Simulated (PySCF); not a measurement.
**C₆ coefficients of unlike pairs at UHF**

Calculated with PySCF 2.14 from the dipole response of each species, C₆(A,B) = (3/π) ∫ α_A(iu) α_B(iu) du, in atomic units, from isotropic polarisabilities. For ions this is the dispersion term alone; charge-induced terms of lower order in 1/R come first.

| species | configuration | basis | relativity | α (bohr³) | C₆ (like pair) |
| --- | --- | --- | --- | --- | --- |
| S | [Ne] 3s2 3p4 (3P) | dyall-acv3z (19s12p6d4f) | none | 18.89 | 129.1 |
| Ar | [Ar] (1S) | x2c-QZVPPall with one added diffuse shell each of s, p, d, f type (10s7p5d3f1g) | spin-free X2C | 10.72 | 62.01 |
| Kr+ | [Ar] 3d10 4s2 4p5 (2P) | aug-cc-pVQZ-PP with ECP10MDF (7s6p5d3f2g) | core potential | 10.55 | 64.36 |
| Ra(2+) | [Rn] (1S) | aug-cc-pVTZ-X2C (10s9p7d4f) | spin-free X2C | 13.25 | 113.2 |

Estimate C₆ for Kr+ with S.

The integral gives 89.01. The combination rule 2 C_A C_B / (C_A α_B/α_A + C_B α_A/α_B) gives 88.71 and the geometric mean 91.16.

No spin-orbit coupling is included.

The other pairs:

```tsv
pair	C₆
Ra(2+), Kr+	85.18
Kr+, Ar	63.13
Ra(2+), S	116.4
Ra(2+), Ar	83.43
Ar, S	87.85
```
